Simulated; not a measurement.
Reactions of `FB[SiH3]`.

Computed with an electronic-structure code on PBE0-D4/def2-TZVP structures; ΔE is electronic, products minus reactants. CCSD(T)/CBS is the MP2 limit (def2-TZVPP, def2-QZVPP) plus CCSD(T) − MP2 in def2-TZVPP, frozen cores. This one scheme is used for every species. Double bonds are as drawn, so ΔE can hold a change between cis and trans. DFT in def2-TZVPP. For As outer-core shells are correlated without core-valence functions, which leaves a few kJ/mol of doubt a bond. Scalar relativity is left out up to krypton. Each species was taken in one conformer, which may not be the lowest.

```csv
reaction,CCSD(T)/CBS(def2) (kcal/mol)
`FB[SiH3]` + `CC(F)S` → `CC(F)S[SiH3]` + `BF`,?
`FB[SiH3]` + `C[SiH2][SiH]1[CH2][AlH]1` → `[SiH3][SiH2][SiH]1[CH2][AlH]1` + `CBF`,-13.1
`FB[SiH3]` + `OB(S)S` → `[SiH3]OB(S)S` + `BF`,-28.0
`FB[SiH3]` + `[SiH3]S` → `FB[SiH2]S` + SiH₄,-0.4
`FB[SiH3]` + `C[C@H]1[AlH][Si@@H]1C` → `C[C@@H]1[AlH][Si@H]1[SiH3]` + `CBF`,-14.5
`FB[SiH3]` + `[AsH3]` → `FB[AsH2]` + SiH₄,?
`FB[SiH3]` + `NB(O)Cl` → `NB(Cl)O[SiH3]` + `BF`,-26.1
`FB[SiH3]` + `B[SiH2]/C=C/O` → `O/C=C/BF` + `B[SiH2][SiH3]`,-21.8
`FB[SiH3]` + `OCS[SiH3]` → `[SiH3]OCS[SiH3]` + `BF`,-26.3
`FB[SiH3]` + `OCOC[SiH3]` → `OCOB[SiH3]` + `FC[SiH3]`,?
```

Task: Fill in the missing values. (An estimate is asked.)

Result: The calculation gave: `FB[SiH3]` + `CC(F)S` → `CC(F)S[SiH3]` + `BF`: -18.7 kcal/mol; `FB[SiH3]` + `[AsH3]` → `FB[AsH2]` + SiH₄: -10.2 kcal/mol; `FB[SiH3]` + `OCOC[SiH3]` → `OCOB[SiH3]` + `FC[SiH3]`: +2.7 kcal/mol.

Largest T1 diagnostic: 0.014, for `FB[SiH3]`.

Wall-clock times of runs on species here (4 to 14 atoms): PBE0-D4/def2-TZVPP single point (26 runs), 0.3 to 7.5 s each on 2 to 4 threads; CCSD(T)/def2-TZVPP single point (26 runs), 0.8 s to 14 min each on 2 to 4 threads, plus one NVIDIA H100 GPU for 2 of the runs. They ran on various AMD EPYC, Arm Neoverse and Intel Xeon processors (where recorded). Some hosts and some GPUs were shared, so the times are rough. The program was a development build.
